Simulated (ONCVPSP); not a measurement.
**Plane-wave convergence, ONCV potential for lanthanum**

La, optimised norm-conserving Vanderbilt (ONCV), made with ONCVPSP 4.0.1 (PBE, fully relativistic). Core [Kr] 4d10, reference 5s2 5p6 5d1 6s1.75 6p0.25. Waves: 5s+6s: rc 2.60 bohr, ncon 4, nbas 9, qcut 4.4 1/bohr, 2 projectors; 5p+6p: rc 2.70 bohr, ncon 5, nbas 9, qcut 5.2 1/bohr, 3 projectors, debl 3.4 Ha; 5d: rc 3.05 bohr, ncon 3, nbas 8, qcut 4.8 1/bohr, 2 projectors, debl 2.2 Ha; f scattering state at 0.09 Ha: rc 2.75 bohr, ncon 3, nbas 7, qcut 4.1 1/bohr, 1 projector. Local part: polynomial inside 1.90 bohr (lpopt 5, dvloc0 2 Ha). Core correction: Teter function fitted to the true core (icmod 2), fcfact 0.7.

Open shells are filled in proportion to 2j + 1.

In the f channel the program set the typed energies aside and used -0.166 Ha (j = l + 1/2; the other j can differ).

Problem. For each optimised wave give the share of its norm inside rc, the residual kinetic energy above qcut (Ha) and the cutoffs (Ha) for errors of 10, 1, 0.1 and 0.01 mHa per electron.

Solution.

| wave | norm inside rc | residual KE | 10 mHa | 1 mHa | 0.1 mHa | 0.01 mHa |
| --- | --- | --- | --- | --- | --- | --- |
| 5s | 0.964 | 7.6e-06 | 4.0 | 6.5 | 8.2 | 9.8 |
| 6s | 0.084 | 1.1e-05 | 1.9 | 6.3 | 8.2 | 9.9 |
| 5p j=3/2 | 0.908 | 4.8e-06 | 3.7 | 8.5 | 10.9 | 13.2 |
| 6p j=3/2 | 0.035 | 1.1e-06 | 2.4 | 4.0 | 9.2 | 11.6 |
| p projector 3 j=3/2 | 0.121 | 6.6e-04 | 8.6 | 13.0 | 31.2 | 55.4 |
| 5p j=1/2 | 0.930 | 4.0e-06 | 3.8 | 7.4 | 10.6 | 12.8 |
| 6p j=1/2 | 0.039 | 1.3e-06 | 2.7 | 4.2 | 8.9 | 11.6 |
| p projector 3 j=1/2 | 0.123 | 6.5e-04 | 7.8 | 12.9 | 31.6 | 55.4 |
| 5d j=5/2 | 0.596 | 7.7e-09 | 4.2 | 5.9 | 7.3 | 8.6 |
| d projector 2 j=5/2 | 0.203 | 3.4e-07 | 5.9 | 7.9 | 9.1 | 10.2 |
| 5d j=3/2 | 0.616 | 1.2e-08 | 4.3 | 6.1 | 7.5 | 8.8 |
| d projector 2 j=3/2 | 0.205 | 2.4e-07 | 6.1 | 8.1 | 9.2 | 10.3 |
| f projector 1 j=7/2 | 0.965 | 3.2e-02 | 18.1 | 38.7 | 82.5 | not reached |
| f projector 1 j=5/2 | 0.967 | 3.3e-02 | 18.3 | 38.8 | 83.2 | not reached |

The occupied waves need 8.5 Ha and 11 Ha for 1 and 0.1 mHa. The cutoffs count occupied waves only; projector 1 of the f channel, the hardest unoccupied one, needs 39 Ha at the loose tolerance. Note: no bound ghost flagged but for a GHOST(-) flag that falls on a real empty level of the atom; GHOST(+) flagged for s at 91.9 eV, p1/2 at 411.1 eV.

Cost: the ONCVPSP run behind this took 9.2 s of wall time on one thread (processor not recorded). The command was `oncvpspr.x < La.dat > La.out`.
